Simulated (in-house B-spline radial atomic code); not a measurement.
Ionisation energies with and without relativity, with size and susceptibility from the Dirac run. Dirac energy differences include first-order Breit, QED and recoil terms. NIST's values go from ground level to ground level; the uncertainty of those that are theory runs from under 0.1 % in few-electron ions to several per cent in heavy many-electron ones. Computed with a radial B-spline atomic code at the basis-set limit: non-relativistic Hartree-Fock and Dirac-Hartree-Fock, averages of the configuration (point nuclei without relativity, finite nuclei with it).

| ion | configuration | configuration after | ionisation non-relativistic (eV) | ionisation Dirac Breit and QED (eV) | tabulated value (eV) | tabulated kind | radius at density 0.001 (bohr) | diamagnetic susceptibility (10⁻⁶ cm³/mol) |
| --- | --- | --- | --- | --- | --- | --- | --- | --- |
| At3+ | [Xe] 4f14 5d10 6s2 6p2 | [Xe] 4f14 5d10 6s2 6p1 | 35.74 | 36.67 | 39.65 | semi-empirical | 3.791 | -37.221 |
| Rn3+ | [Xe] 4f14 5d10 6s2 6p3 | [Xe] 4f14 5d10 6s2 6p2 | 38.03 | 39.04 | 36.9 | tabulated theory | 3.802 | -38.722 |
| Fr3+ | [Xe] 4f14 5d10 6s2 6p4 | [Xe] 4f14 5d10 6s2 6p3 | 40.35 | 41.45 | 39.1 | tabulated theory | 3.783 | -39.873 |
| Ra3+ | [Xe] 4f14 5d10 6s2 6p5 | [Xe] 4f14 5d10 6s2 6p4 | 42.68 | 43.88 | 41 | tabulated theory | 3.748 | -40.75 |
| Ac3+ | [Xe] 4f14 5d10 6s2 6p6 | [Xe] 4f14 5d10 6s2 6p5 | 45.05 | 46.35 | 44.8 | semi-empirical | 3.705 | -41.409 |
| Th3+ | [Rn] 5f1 | [Xe] 4f14 5d10 6s2 6p6 | 32.96 | 26.56 | 28.648 | measured | 3.681 | -41.582 |
| Pa3+ | [Rn] 5f2 | [Rn] 5f1 | 34.83 | 28.19 | 30.9 | semi-empirical | 3.645 | -41.486 |

Cost: 28 timed runs behind this needed 0.09 to 2.2 s of wall time each (median 0.74 s), on one thread (processor not recorded).
